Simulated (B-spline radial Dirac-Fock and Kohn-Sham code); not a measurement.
Subshell photoionisation cross sections of No⁷⁺ against photon energy

System: nobelium as No⁷⁺, 1s2 2s2 2p6 3s2 3p6 3d10 4s2 4p6 4d10 4f14 5s2 5p6 5d10 5f9 6s2 6p6.

These are calculated numbers from an atomic code on a B-spline grid; the model is a relativistic central-field model (Hartree-Slater potential of the initial state, Latter tail, multipole expansion of the photon field, Dirac-Fock thresholds). Values are in kb; a dash marks an energy below the computed threshold.

```
hν (eV)  2p3/2   4p1/2    4d3/2     4f7/2     6p1/2
    268      –       –        –         –      49.5
    275      –       –        –         –      46.0
    613      –       –        –         –      7.14
    827      –       –        –      2120      4.54
   1630      –       –      160       515      2.04
   1680      –       –      155       476      1.97
   1780      –       –      146       407      1.84
   1860      –       –      139       361      1.75
   2080      –    13.1      120       264      1.54
   2380      –    12.7     98.3       178      1.31
   3190      –    11.0     59.4      72.3     0.901
   3950      –    9.19     38.8      35.9     0.677
   4420      –    8.16     30.5      24.5     0.578
   7260      –    4.34     9.46      4.16     0.271
   8390      –    3.47     6.49      2.41     0.213
   9330      –    2.91     4.88      1.60     0.177
  18700      –   0.817    0.644    0.0958    0.0479
  25000   12.4   0.448    0.257    0.0277    0.0261
  32700   5.82   0.249    0.106   0.00858    0.0145
  47300   1.98   0.106   0.0303   0.00166   0.00616
 107000  0.165  0.0139  0.00169  4.22e-05  0.000810
```

At 107000 eV the multipoles beyond E1 give 34.1 % of 2p3/2, 24.5 % of 4p1/2, 52.0 % of 4d3/2, 71.6 % of 4f7/2, 24.4 % of 6p1/2.

Run: 5.3 s of CPU time on 1 thread of Neoverse-V1 (shared host), peak memory 0.42 GiB.
